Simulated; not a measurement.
Db5+, 100 electrons, occupied as [Rn] 5f14. Calculated with a radial shooting solver on a logarithmic mesh with Libxc functionals: scalar-relativistic Kohn-Sham, r2SCAN, spin-polarised, spherical densities, finite nucleus; meta-GGA in the generalised Kohn-Sham scheme; Fermi nuclear charge, rms radius 5.96 fm (estimated from 0.836 A^(1/3) + 0.57 fm).

Normalised radial functions P(r) = r R(r), r in bohr:

r               6s       6p       5f
0.0004764   0.0737   0.0013   0.0000
0.0007338   0.0946   0.0026   0.0000
0.00113     0.1184   0.0050   0.0000
0.001755    0.1433   0.0099   0.0000
0.002703    0.1627   0.0190   0.0000
0.004164    0.1659   0.0357   0.0000
0.006414    0.1356   0.0647   0.0001
0.009879    0.0521   0.1102   0.0003
0.01534    -0.0891   0.1680   0.0016
0.02363    -0.2220   0.2029   0.0069
0.03639    -0.1990   0.1414   0.0271
0.05606     0.0864  -0.0719   0.0929
0.08635     0.3371  -0.2723   0.2574
0.133      -0.0231  -0.0616   0.5188
0.2065     -0.4596   0.3694   0.6212
0.3181      0.2571  -0.0051   0.1204
0.49        0.5374  -0.5517  -0.7943
0.7548     -0.7217   0.2207  -1.1617
1.163      -1.0952   1.0164  -0.7771
1.805      -0.3993   0.6689  -0.2823
2.781      -0.0401   0.1415  -0.0490
4.283      -0.0007   0.0070  -0.0026

6s: eigenvalue -138.64 eV, 5 radial nodes at r = 0.0118, 0.0505, 0.131, 0.285, 0.603 bohr, <r> = 1.11 bohr, 90 % of the charge inside 1.56 bohr. 6p: eigenvalue -89.864 eV, 4 radial nodes at r = 0.0497, 0.141, 0.317, 0.695 bohr, <r> = 1.36 bohr, 90 % of the charge inside 1.94 bohr. 5f: eigenvalue -77.269 eV, 1 radial node at r = 0.338 bohr, <r> = 0.885 bohr, 90 % of the charge inside 1.37 bohr.

Cost: the calculation behind this took 0.26 s on one thread (processor not recorded).
